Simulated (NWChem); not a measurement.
```tsv
	SMILES	formula	geometry optimised at
A	NC(C#N)=C=C	C4H4N2	B3LYP/6-31G* (spherical d)
B	FC(F)/C=C/Cl	C3H3ClF2	B3LYP/6-31G* (spherical d)
C	C(CC#N)C#N	C4H4N2	B3LYP/6-31G* (spherical d)
D	C=C1N=CC=N1	C4H4N2	B3LYP/6-31G* (spherical d)
```

Question: Rank by dipole moment, lowest first, as NWChem gives it at PW6B95/def2-TZVP. Flexible species stand in one conformer each, which need not be the lowest.

Answer: C (0.00 D), D (0.60 D), B (1.51 D), A (4.54 D)
